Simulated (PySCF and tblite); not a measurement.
Values are calculated unless marked as measured or tabulated.
3 regioisomers of C₆H₆F₂N₂:

```tsv
isomer	SMILES
A	[CH3:1][c:2]1[cH:3][n:4][cH:5][c:6]([CH:7]([F:8])[F:9])[n:10]1
B	[CH3:1][c:2]1[cH:3][n:4][c:5]([CH:6]([F:7])[F:8])[cH:9][n:10]1
C	[CH3:1][c:2]1[n:3][cH:4][cH:5][n:6][c:7]1[CH:8]([F:9])[F:10]
```

Each isomer is a Boltzmann average at 298.15 K over at most 4 conformers: GFN2-xTB geometries, energies B3LYP/def2-SVP (IEF-PCM, methanol) (D3(BJ) added where defined), GIAO shieldings wB97X-D/pcSseg-1 (IEF-PCM, methanol), GFN2-xTB thermal terms. Programs: PySCF with density fitting and tblite.

Task: What shifts does each isomer give (ppm)?

Result: 
A: ¹H (against TMS): 9.35 (H5, 1H), 9.18 (H3, 1H), 7.25 (H7, 1H), 2.93 (H1, 3H). ¹³C (against TMS): 163.1 (C2), 156.8 (C6), 156.1 (C3), 149.5 (C5), 125.4 (C7), 25.6 (C1).

B: ¹H (against TMS): 9.41 (H9, 1H), 9.00 (H3, 1H), 7.27 (H6, 1H), 2.96 (H1, 3H). ¹³C (against TMS): 166.8 (C2), 154.4 (C5), 152.6 (C9), 152.3 (C3), 125.3 (C6), 26.1 (C1).

C: ¹H (against TMS): 9.07 (H4, 1H), 8.87 (H5, 1H), 7.33 (H8, 1H), 3.18 (H1, 3H). ¹³C (against TMS): 164.2 (C2), 155.6 (C4), 154.2 (C7), 149.7 (C5), 127.2 (C8), 25.0 (C1).

Shifts are unscaled: against experiment ¹³C can be off by 15 ppm or more and ¹H by 0.8 ppm. The search found a single conformer for at least one isomer; other rotamers may be missing.

Timing: the calculation behind this (16 atoms in its input) took 3.1 min of wall time on one thread of Arm Neoverse V1, with a peak memory of 1.1 GiB. The host was shared with other jobs, which can slow a run.
